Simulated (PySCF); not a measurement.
Here is a job for PySCF.
```python
from pyscf import gto, scf, dft, solvent

mol = gto.Mole()
mol.atom = '''
    F    -1.24856462    0.23413480    0.12949213
    B     0.20328311   -0.48862953   -0.31186701
    O     1.27758326    0.04199181    0.04923824
'''
mol.basis = '6-31g'
mol.charge = -1
mol.spin = 1
mol.verbose = 4
mol.build()

mf = dft.UKS(mol)
mf.xc = 'pbe0'
mf = mf.PCM()
mf.with_solvent.method = 'C-PCM'
mf.with_solvent.eps = 7.4257
mf.kernel()
```

Q: Predict the Mulliken (on the basis functions themselves) charges in atom order from PBE0/6-31G, C-PCM(tetrahydrofuran) run with PySCF.

A: F1 -0.53, B2 0.16, O3 -0.63

Q: What is the computed number of basis functions (PBE0/6-31G, C-PCM(tetrahydrofuran))?

A: 27

Q: What <S^2> does PBE0/6-31G, C-PCM(tetrahydrofuran) give?

A: 0.755

Q: What nuclear repulsion energy does PBE0/6-31G, C-PCM(tetrahydrofuran) give?

A: 46.1136 Eh

Q: Give the HOMO energy at the level PBE0/6-31G, C-PCM(tetrahydrofuran).

A: -3.80 eV

These values belong to the state on which the SCF converged, which isn't shown to be the lowest.
